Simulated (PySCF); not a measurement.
TDDFT excited states: C4H12OSi2

Compound: C4H12OSi2.
Structure used (PBE0-D3(BJ)/def2-SVP), in Å, numbered top down from 1:
```xyz
19
C4H12OSi2 angstrom
C      2.8628    0.0457   -0.4313
C      1.8637    0.0689    0.7237
Si     0.2088   -0.6922    0.2879
C     -0.7437    0.2527   -1.0565
C     -2.2471    0.1327   -0.7233
Si    -2.3807    0.0995    1.1685
O     -0.8819   -0.5454    1.5644
H      2.4941    0.6136   -1.3009
H      3.0622   -0.9822   -0.7759
H      3.8307    0.4855   -0.1446
H      1.6735    1.1031    1.0595
H      2.2677   -0.4658    1.6004
H      0.3866   -2.1397   -0.0547
H     -0.4241    1.3089   -0.9925
H     -0.5160   -0.0789   -2.0824
H     -2.8499    0.9259   -1.1946
H     -2.6446   -0.8267   -1.0984
H     -2.5279    1.4608    1.7700
H     -3.4805   -0.7729    1.6748
```

The calculation used TDDFT CAM-B3LYP/def2-SVPD, vertical, gas phase, core orbitals frozen in the response (PySCF 2.14.0, density-fitted response routines).

Q: Predict the UV-vis stick spectrum at this level.

A: 

```
state  E (eV)  λ (nm)  ν̃ (cm⁻¹)       f   main configurations (H = HOMO, L = LUMO)
   S1    7.34   168.9      59190  0.0010       H-1→L+1 (46%), H-1→L (29%), H→L (8%)
   S2    7.53   164.7      60720  0.0048      H→L (46%), H→L+1 (20%), H-1→L+1 (11%)
   S3    7.67   161.5      61900  0.0001      H→L+1 (44%), H→L (20%), H-1→L+2 (19%)
   S4    7.74   160.3      62390   0.022    H→L+2 (43%), H-2→L+1 (20%), H-1→L (12%)
   S5    7.89   157.1      63650  0.0017    H-1→L (27%), H-2→L (13%), H-1→L+1 (12%)
   S6    7.97   155.6      64280   0.019  H-1→L+2 (34%), H-3→L+1 (16%), H-2→L (13%)
   S7    8.09   153.3      65250   0.064      H-2→L (28%), H→L+2 (23%), H-1→L (16%)
   S8    8.23   150.6      66380   0.025    H-3→L (13%), H→L+3 (11%), H-1→L+3 (11%)
   S9    8.31   149.2      67040  0.0097               H-2→L+2 (29%), H-2→L+1 (19%)
  S10    8.57   144.7      69120  0.0096                 H→L+4 (46%), H-1→L+4 (10%)
```

Triplets, Tamm–Dancoff:

```csv
state,E (eV),λ (nm),"main configurations (H = HOMO, L = LUMO)"
T1,7.02,176.7,"H-1→L+1 (52%), H-1→L (21%)"
T2,7.26,170.7,"H→L+1 (30%), H→L (30%), H-2→L+1 (8%)"
T3,7.40,167.6,"H→L+2 (28%), H→L (19%), H-2→L+1 (12%)"
T4,7.42,167.0,"H→L+1 (19%), H→L+2 (15%), H-1→L+2 (15%)"
```

The lowest singlet lies at 7.34 eV (169 nm, vacuum ultraviolet) and is very weak; its leading configuration is HOMO-1→LUMO+1 (46%). The strongest level in the table is S7 at 8.09 eV (153 nm, f = 0.064). Löwdin shares by element: HOMO (one of a set within 0.03 eV) carbon 50% or more, silicon 16% or more (atoms not listed hold the other 34%); LUMO silicon 33%, carbon 16% or more (atoms not listed hold the other 51%). Of the 10 states listed, 4 reach f = 0.01 and 1 stays under 0.0005. The listed states span 1.23 eV, and the widest gap between neighbours is 0.26 eV (S9 to S10). Weighted by f, the mean energy of these states is 8.07 eV. The vertical ionisation energy (ΔSCF) is 10.03 eV, 1.46 eV above S10. Singlets were solved by full linear response, triplets in the Tamm–Dancoff approximation.

One conformer stands for the species.

Without π bonds the low states are Rydberg-like; a valence basis with one diffuse set may place them up to an eV too high.

Run time: the TDDFT CAM-B3LYP/def2-SVPD run behind this (19 atoms in its input) took 5.7 min of wall time on one thread of Arm Neoverse V2, with a peak memory of 1.4 GiB. The host was shared with other jobs.
